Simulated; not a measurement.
C₂H₈AlNSi. Total charge 0; spin multiplicity 1. The bonds changed during the relaxation, so this is another structure than the one it started from.

```tsv
atom	x (Å)	y (Å)	z (Å)
Al1	-1.2194	1.4516	-0.7136
C2	-1.7376	0.2697	0.8402
N3	-0.6120	-0.2171	0.1307
C4	0.4729	-0.6705	0.6383
Si5	2.0017	-0.9232	-0.4147
H6	-2.1746	1.3052	-1.9681
H7	-0.0897	2.5535	-0.5657
H8	-1.6676	0.2864	1.9271
H9	-2.6610	-0.1704	0.4577
H10	0.4787	-0.9054	1.7108
H11	1.6673	-0.5750	-1.8166
H12	3.1053	-0.0632	0.0867
H13	2.4360	-2.3417	-0.3127
```

(1) List the harmonic frequencies (cm⁻¹, unscaled) at PBE0-D4/def2-TZVP. (Best estimate.)

(2) Is this a minimum?

(3) Give the ideal-gas thermochemistry at 298.15 K and 1 bar (rigid rotor, harmonic oscillator; point group C1, symmetry number 1).

## Answers

(1) The program gave: 94, 107, 165, 232, 346, 364, 426, 488, 544, 580, 597, 641, 672, 751, 805, 890, 912, 930, 947, 956, 1091, 1155, 1347, 1448, 1651, 1922, 1932, 2224, 2228, 2252, 3037, 3073, 3165.

(2) Yes, all 33 modes are real.

(3) Zero-point energy 227.1 kJ/mol; H(298) − E = 250.4 kJ/mol; entropy 359.2 J/(mol·K), of which translation 166.4, rotation 115.0, vibration 77.7; G(298) − E = 143.3 kJ/mol. Modes under 100 cm⁻¹ are hindered rotations or soft bends, so the harmonic entropy is rough.

Wall-clock times of runs on this molecule (13 atoms): PBE0-D4/def2-TZVP relaxation, 50 s; PBE0-D4/def2-TZVP vibrational analysis, 3 min. They ran on 4 threads of Arm Neoverse V1 (where recorded). Some hosts were shared, so the times are rough. The program was a development build.
